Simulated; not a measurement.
Question: Ionisation ladder of neptunium, from Np to Np21+. Each ion is in the ground configuration listed by NIST, and IE = E(next ion) - E(this ion). Calculated with a radial shooting solver on a logarithmic mesh with Libxc functionals: scalar-relativistic Kohn-Sham, exchange-only LDA, spin-polarised, spherical densities, point nucleus; open shells are filled with parallel spins first (spin-orbit coupling, left out, can overturn this in heavy ions).

species       configuration  IE, Delta-SCF (eV)  -e(HOMO) (eV)     HOMO
Np         [Rn] 5f4 6d1 7s2               5.155          1.993    6d up
Np+        [Rn] 5f4 6d1 7s1                   ?          7.890    6d up
Np2+               [Rn] 5f5              20.315         14.140    5f up
Np3+               [Rn] 5f4              33.740         26.720    5f up
Np4+               [Rn] 5f3              48.573         40.898    5f up
Np5+               [Rn] 5f2                   ?         56.340    5f up
Np6+               [Rn] 5f1              92.696         72.857    5f up
Np7+           [Hg] 5f1 6p5              106.01         88.280    5f up
Np8+           [Hg] 5f1 6p4                   ?         104.20    5f up
Np9+           [Hg] 5f1 6p3              137.89         120.60    5f up
Np10+          [Hg] 5f1 6p2              146.80         136.92    5f up
Np11+              [Hg] 6p2                   ?         162.01    6p up
Np12+              [Hg] 6p1              184.25         176.94    6p up
Np13+                  [Hg]              236.84         228.55       6s
Np14+    [Xe] 4f14 5d10 6s1              255.85         247.41    6s up
Np15+        [Xe] 4f14 5d10              358.21         345.27       5d
Np16+         [Xe] 4f14 5d9              384.81         371.69  5d down
Np17+         [Xe] 4f14 5d8              411.75         398.48  5d down
Np18+         [Xe] 4f14 5d7              439.00         425.60  5d down
Np19+         [Xe] 4f14 5d6              466.48         453.00  5d down
Np20+         [Xe] 4f14 5d5              502.25         488.22    5d up
Np21+         [Xe] 4f14 5d4              531.17         516.99    5d up

Estimate the withheld Delta-SCF values.

Answer: Np+: 10.069 eV (NIST 11.5); Np5+: 64.565 eV (NIST 65); Np8+: 119.37 eV (NIST 121); Np11+: 169.36 eV (NIST 179).

Cost: 23 timed runs behind this took 0.3 to 0.42 s of wall time each (median 0.35 s), on one thread (processor not recorded).
